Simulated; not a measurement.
The numbers below are computed, except where a source is named.
The oxygen ion O+, configuration [He] 2s2 2p3. Code: a radial shooting solver on a logarithmic mesh with Libxc functionals. Model: non-relativistic Kohn-Sham, LDA (Slater exchange, Perdew-Wang correlation), spin-polarised, spherical densities, point nucleus; open shells are filled with parallel spins first.

Normalised radial functions P(r) = r R(r), r in bohr:

```
   r/bohr * 1s up, o 1s down, + 2s up (the largest magnitude, 2.01, reaches the edge; | marks zero, & curves that meet)
  0.01442                             | +    &
   0.0197                             | +       &
  0.02691                             |  +        *o
  0.03706                             |   +           &
  0.05063                             |    +             *o
  0.06917                             |     +                &
   0.0945                             |     +                   &
   0.1291                             |     +                    &
   0.1764                             |   +                     &
    0.241                             | +                   &
   0.3292                           + |              &
   0.4497                      +      |        &
   0.6144                 +           |   &
   0.8394                +            |&
    1.156                 +           &
    1.579                     +       &
    2.157                         +   &
    2.947                            +&
    4.026                             &
```

1s up: eigenvalue -529.28 eV, 0 radial nodes, <r> = 0.201 bohr, 90 % of the charge inside 0.361 bohr. 1s down: eigenvalue -526.76 eV, 0 radial nodes, <r> = 0.200 bohr, 90 % of the charge inside 0.359 bohr. 2s up: eigenvalue -41.154 eV, 1 radial node at r = 0.278 bohr, <r> = 1.08 bohr, 90 % of the charge inside 1.71 bohr.

Cost: the calculation behind this took 0.07 s of wall time on one thread (processor not recorded).
